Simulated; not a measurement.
Ideal-gas functions of CH4BClS, SMILES `SCBCl` at 600 K and 1 bar, from a frequency run at PBE0-D4/def2-TZVP.

Molar mass 94.38 g/mol, point group Cs (symmetry number 1), electronic degeneracy 1, moments of inertia 16.012, 349.557, 362.464 u Å². Harmonic wavenumbers (cm⁻¹, unscaled): 16, 180, 217, 287, 522, 763, 801, 893, 912, 1002, 1093, 1100, 1268, 1403, 2659, 2707, 3042, 3085.

Use S(trans) = R[1.5 ln M + 2.5 ln T − 1.1517]; rotational temperatures θ = 24.2544 K / I; S(rot) = R[ln(√π/σ · √(T³/θAθBθC)) + 1.5]; for each mode x = 1.438777 ν̃/T, S = R[x/(eˣ − 1) − ln(1 − e⁻ˣ)] and H = RT x/(eˣ − 1); 1 cm⁻¹ = 0.0119627 kJ/mol; R = 8.31446 J/(mol·K).

Question: By hand: the entropy, in J/(mol·K).

Answer: Translation 180.1. Rotation: θ = 1.5148, 0.0694, 0.0669 K, giving 117.6. Vibration, mode by mode: 35.42, 15.36, 13.84, 11.58, 6.97, 4.36, 4.06, 3.41, 3.29, 2.78, 2.34, 2.31, 1.68, 1.29, 0.10, 0.09, 0.05, 0.04, in all 109.0. Electronic 0.0. Sum 406.7 J/(mol·K).

Question: By hand: H − E and G − E in kJ/mol, counted from the electronic energy.

Answer: Zero-point energy ½ × 21950 × 0.0119627 = 131.3; thermal vibration 29.6; translation, rotation and pV give 4 RT = 20.0. H − E = 180.9 kJ/mol, and G − E = 180.9 − 600 × 406.7/1000 = -63.1 kJ/mol.

Vibration gives 27 % of the entropy, 35.4 J/(mol·K) of it from the mode under 150 cm⁻¹: soft modes count most, and the harmonic formula is weakest for them. The sum counts one conformer and one mirror image; others add a mixing term.

Wall times of runs on this molecule (8 atoms): PBE0-D4/def2-TZVP relaxation, 2 min; PBE0-D4/def2-TZVP vibrational analysis, 2.8 min. They ran on 2 threads of Intel Xeon Platinum 8259CL. The hosts were shared with other jobs. The program was a development build.
